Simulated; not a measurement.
CH5GaOSi (`O=[C]([SiH3])[GaH2]`). The species carries charge 0 and has multiplicity 1.

```xyz
9

O     0.6309   -0.7703    1.4575
C     0.1963   -0.2381    0.4481
Si   -1.4937    0.6706    0.3516
Ga    1.7039   -0.6369   -0.8243
H    -1.1915    2.0583   -0.0894
H    -2.2674   -0.0089   -0.7213
H    -2.2405    0.6670    1.6353
H     2.9464    0.3129   -0.7708
H     1.7158   -2.0546   -1.4868
```

(1) List the harmonic frequencies (cm⁻¹, unscaled) at PBE0-D4/def2-TZVP. (An estimate is asked.)

(2) Is this a minimum?

(3) Give the ideal-gas thermochemistry at 298.15 K and 1 bar (rigid rotor, harmonic oscillator; point group Cs, symmetry number 1).

(4) And at 400, 500, 600, 800 and 1000 K?

(5) Rotational constants (cm⁻¹)?

Answers

(1) Computed: 64, 87, 154, 181, 273, 355, 434, 538, 602, 663, 719, 833, 911, 927, 932, 1671, 1974, 1987, 2216, 2228, 2241.

(2) Yes, all 21 modes are real.

(3) Zero-point energy 119.6 kJ/mol; H(298) − E = 141.8 kJ/mol; entropy 362.6 J/(mol·K), of which translation 169.6, rotation 114.2, vibration 78.7; G(298) − E = 33.7 kJ/mol. Modes under 100 cm⁻¹ are hindered rotations or soft bends, so the harmonic entropy is rough.

(4) 
```tsv
T (K)	H − E (kJ/mol)	S (J/mol/K)	G − E (kJ/mol)
400	153.9	397.3	-5.0
500	167.2	427.0	-46.3
600	181.6	453.2	-90.3
800	213.2	498.5	-185.6
1000	247.4	536.6	-289.2
```

(5) 0.2686, 0.05301, 0.04591.

Wall times of runs on this molecule (9 atoms): PBE0-D4/def2-TZVP vibrational analysis, 94 s; PBE0-D4/def2-TZVP relaxation, 97 s. They ran on 4 threads of Arm Neoverse V2. The hosts were shared, so the times are rough. The program was a development build.
